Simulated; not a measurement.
Consider the formal exchange of groups at a Ge–N bond: `[GeH3][NH][GeH3]` + `O=CO` → `O=[C](O)[GeH3]` + `[NH2][GeH3]`.

Program: an electronic-structure code. Geometries: PBE0-D4/def2-TZVP. ΔE: electronic, gas phase. CCSD(T)/CBS adds triple-zeta CCSD(T) − MP2 to the extrapolated MP2 energy (def2 sets, frozen cores). This one scheme is used for every species. DFT in def2-TZVPP. For Ge outer-core shells are correlated without core-valence functions, which leaves a few kJ/mol of doubt a bond. Scalar relativity is left out up to krypton. Each species was taken in one conformer, which may not be the lowest.

| level | ΔE (kJ/mol) |
| --- | --- |
| PBE0-D4 | 23.7 |
| ωB97M-V | 24.6 |
| CCSD(T)/def2-SVP | 38.9 |
| HF/CBS(def2) | 40.7 |

**Question.** What does CCSD(T)/CBS give? (An estimate is asked.)

**Answer.** The calculation gave: +28.7 kJ/mol. The listed levels differ from it by -5.0, -4.1, 10.2, 12.0 kJ/mol.

Largest T1 diagnostic among the species: 0.016.

In def2-TZVPP, CCSD(T) changes the Hartree–Fock value by −9.9 kJ/mol (the triples alone add −1.5 kJ/mol) and MP2 changes it by −6.6 kJ/mol. Leaving LDA and LC-ωPBE aside and taking each functional with its dispersion term where it has one, the values, not all of them listed here, spread over 15.6 kJ/mol, from PBE-D4 to BHLYP-D4.

CCSD(T)/CBS has its own doubt, a few kJ/mol and more with outer-core shells, so smaller differences from it don't rank the levels.

Wall-clock times of runs on species here (5 to 10 atoms): PBE-D4/def2-TZVPP single point (4 runs), 1.2 to 2.7 s each; PBE0-D4/def2-TZVP vibrational analysis (4 runs), 38 s to 2.2 min each. They ran on 2 to 4 threads of AMD EPYC or Arm Neoverse V1 (where recorded). Some hosts were shared, and the program was a development build.
